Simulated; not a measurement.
The program was given this input:
Input:
```yaml
crystal:
  periodic: [false, false, false]
  atoms:
    - {symbol: Si, position_ang: [1.03583218, -0.57410564, 0.02759601]}
    - {symbol: Si, position_ang: [-0.91279373, 0.45080866, -0.02322225]}
    - {symbol: H, position_ang: [2.01510290, 0.57473686, 0.02004404]}
    - {symbol: H, position_ang: [-1.72650590, 1.69062149, -0.06058800]}
    - {symbol: H, position_ang: [-2.01113526, -0.53920072, -0.02068878]}
basis:
  gaussian:
    orbitals: 6-31G*
magnetization: {spin_polarized: true, initial_magnetization: 1}
correlation: {method: ccsd_t, electrons: outside_noble_gas}
accuracy: high
```

Task: What does this run give for the SCF-reference <S^2>, number of basis functions?

Result: 
The SCF-reference <S^2> is 0.765 and the number of basis functions comes out as 44 (with Cartesian d functions). The reference here is a saddle point of the unrestricted Hartree–Fock energy, which the run chose for the coupled-cluster step. The lowest Hartree–Fock solution it found, a minimum, has <S^2> = 0.807.
